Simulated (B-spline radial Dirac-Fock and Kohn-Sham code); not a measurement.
## X-ray scattering factor of Mt⁸¹⁺

System: meitnerium as Mt⁸¹⁺, [Ar] 3d10 (predicted ground configuration).

Method: Dirac-Fock orbitals of the configuration average with a finite nucleus. Computed with a radial finite-basis atomic code. f₀ is the Fourier transform of the spherical electron density, S the Waller-Hartree incoherent function, and s = sin θ/λ. The electron scattering factor follows from the Mott-Bethe formula f_e = 0.023934 Å⁻¹·(Z − f₀)/s².

| s (Å⁻¹) | f₀ | S | f_e (Å) |
| --- | --- | --- | --- |
| 0 | 28.000 | 0.000 | – |
| 0.1 | 27.980 | 0.018 | 193.914 |
| 0.11 | 27.975 | 0.021 | 160.268 |
| 0.14 | 27.960 | 0.034 | 98.960 |
| 0.16 | 27.948 | 0.045 | 75.777 |
| 0.19 | 27.927 | 0.063 | 53.751 |
| 0.23 | 27.893 | 0.093 | 36.696 |
| 0.27 | 27.852 | 0.128 | 26.642 |
| 0.33 | 27.780 | 0.190 | 17.851 |
| 0.39 | 27.693 | 0.265 | 12.794 |
| 0.46 | 27.574 | 0.367 | 9.210 |
| 0.55 | 27.394 | 0.521 | 6.457 |
| 0.66 | 27.133 | 0.744 | 4.498 |
| 0.79 | 26.769 | 1.052 | 3.154 |
| 0.94 | 26.279 | 1.464 | 2.241 |
| 1.12 | 25.600 | 2.029 | 1.591 |
| 1.34 | 24.652 | 2.807 | 1.124 |
| 1.6 | 23.394 | 3.818 | 0.800 |
| 1.9 | 21.812 | 5.061 | 0.578 |
| 2.27 | 19.756 | 6.633 | 0.415 |
| 2.71 | 17.305 | 8.463 | 0.299 |
| 3.23 | 14.592 | 10.470 | 0.217 |
| 3.85 | 11.828 | 12.585 | 0.157 |

f₀ starts at the number of electrons, 28, and has fallen to half at s ≈ 3.36 Å⁻¹. The sum of ⟨r²⟩ over the electrons is 0.2760 bohr². For an ion f_e diverges as s goes to zero, because of the net charge.
